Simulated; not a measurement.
A geometry optimisation was started from the structure below. PbH4, start shape: square planar.

```xyz
5

Pb     0.0000     0.0000     0.0000
H      1.8353     0.0000     0.0000
H      0.0000     1.8353     0.0000
H     -1.8353     0.0000     0.0000
H      0.0000    -1.8353     0.0000
```
Charge 0, spin multiplicity 1.

The numbers are results of frozen-core CCSD(T)/def2-TZVP with def2 ECPs, restricted as run, not measurements.

After 4 energy evaluations the energy has fallen by 0.99 kcal/mol and the intended bonds are there, in a shape that is square planar. The end point (D4h): first-order saddle, 2116i cm⁻¹. The lowest imaginary mode moves mainly H2, H3, H4, H5. The symmetry of the start probably held the run here.
Followed downhill from there, the structure relaxes by a further 77.9 kcal/mol and now the bonds are those of the previous point, in a shape that is tetrahedral (now against before: H–Pb 1.75 against 1.88 Å; sorted bond angles differing by up to 71°). The end point (Td): minimum.

Final geometry:
Bond lengths (Å): Pb1–H2 1.748, Pb1–H3 1.748, Pb1–H4 1.748, Pb1–H5 1.748; angles (°): H2–Pb1–H3 109.5, H2–Pb1–H4 109.5, H2–Pb1–H5 109.5, H3–Pb1–H4 109.5, H3–Pb1–H5 109.5, H4–Pb1–H5 109.5.

Frozen orbitals beyond the core potentials: 4. Spin–orbit coupling is left out, which matters for heavy atoms. At the first point: The log notes that the restricted HF determinant, a minimum among restricted ones, is lowered by spin polarisation, as is common in HF with low-lying triplets, stretched bonds or diradicals. Bonds are judged by distance (1.2 times the sum of covalent radii, 1.32 for bridging hydrogen, 1.5 where pieces are held stiffly; atoms across a flat four-ring of two O, N, S or halogen bridges, and doubly bridged s-block atoms, are not joined).
